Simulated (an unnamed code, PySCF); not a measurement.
Gas-phase reaction R1 + R2 → P1, each structure at its B3LYP-D3(BJ)/def2-TZVP stationary point, reached from a drawn start (curvature not checked).
R1, CrO (SMILES [O]=[Cr]) (charge 0, multiplicity 5):
```xyz
2

Cr    -0.0092    -0.0185    -0.8058
O      0.0092     0.0185     0.8058
```
P1, CrH2O2 (SMILES [OH][Cr][OH]) (charge 0, multiplicity 5):
| atom | x (Å) | y (Å) | z (Å) |
|---|---|---|---|
| Cr | -0.0004 | -0.2956 | -0.4747 |
| O | 1.7339 | -0.1258 | 0.0145 |
| H | 2.1916 | -0.5603 | 0.7393 |
| O | -1.7344 | 0.0692 | -0.1063 |
| H | -2.1907 | 0.9125 | -0.1727 |
R2: H2O (SMILES O), charge 0, multiplicity 1.

| level | reaction energy (kJ/mol) |
|---|---|
| SVWN5/def2-TZVPP | -264.8 |
| PBE/def2-TZVPP | -232.4 |
| BLYP/def2-TZVPP | -228.6 |
| revPBE-D3(BJ)/def2-TZVPP | -224.4 |
| B3LYP-D4/def2-TZVPP | -270.8 |
| BHLYP/def2-TZVPP | -325.6 |
| BHLYP-D3(BJ)/def2-TZVPP | -330.7 |
| M06-2X/def2-TZVPP | -350.5 |
| CAM-B3LYP-D3(BJ)/def2-TZVPP | -296.9 |
| wB97X-V/def2-TZVPP | -295.5 |
| SCS-MP2/def2-QZVPP | -450.7 |
| CCSD/def2-SVP | -267.8 |
| CCSD(T)/def2-QZVPP | -284.1 |
| CCSD(T)/CBS(def2-TZVPP, def2-QZVPP) | -287.8 |

P less R. No zero-point or thermal terms; singlets are restricted closed shells; open shells are unrestricted; no spin–orbit coupling. The spin states of the d-block species are the ones drawn and need not be the lowest.

Cores are frozen in the correlated methods. CBS: X⁻³ extrapolation of the correlation energy, Hartree–Fock from the larger set.

Doubts at one or more of the structures used: a spin-contaminated determinant (BHLYP/def2-TZVPP, BHLYP-D3(BJ)/def2-TZVPP, CAM-B3LYP-D3(BJ)/def2-TZVPP, SCS-MP2/def2-QZVPP, CCSD/def2-SVP, CCSD(T)/def2-QZVPP, CCSD(T)/CBS(def2-TZVPP, def2-QZVPP)); T1 above 0.05 (CCSD/def2-SVP, CCSD(T)/def2-QZVPP, CCSD(T)/CBS(def2-TZVPP, def2-QZVPP)); a doubt about the state reached (CCSD/def2-SVP, CCSD(T)/def2-QZVPP, CCSD(T)/CBS(def2-TZVPP, def2-QZVPP)).

Run with the unnamed code (Gaussian orbitals); PySCF for M06-2X and the D3/D4 terms. Each number belongs to the level named beside it.

The unnamed code is a first-principles code.
